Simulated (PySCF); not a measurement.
C₅H₆O₂, SMILES O=CCC1=COC1. Geometry optimised at PBE0-D3(BJ)/def2-SVP. The structure was generated by enumeration, and PubChem lists no compound with its InChIKey, so it may never have been made. One conformer was computed; it need not be the lowest.

Q: Give the equilibrium geometry at PBE0-D3(BJ)/def2-SVP (PySCF confirms it by a frequency run) as Cartesian coordinates in Å. (The exact figures need the calculation; the answer reports its results.)

A: Several could match; the one computed here: 
```xyz
13

O      2.6938     0.6447    -0.7778
C      1.9267    -0.1212    -0.2637
C      0.9525     0.2433     0.8372
C     -0.4419    -0.0297     0.4187
C     -1.4201    -0.9211     0.6621
O     -2.3622    -0.4505    -0.2129
C     -1.3971     0.5695    -0.5842
H      1.8576    -1.1915    -0.5950
H      1.1920    -0.3758     1.7191
H      1.1152     1.3006     1.1005
H     -1.6176    -1.7906     1.2941
H     -1.7892     1.5749    -0.3650
H     -1.1309     0.4841    -1.6495
```
Charge 0, spin multiplicity 1.
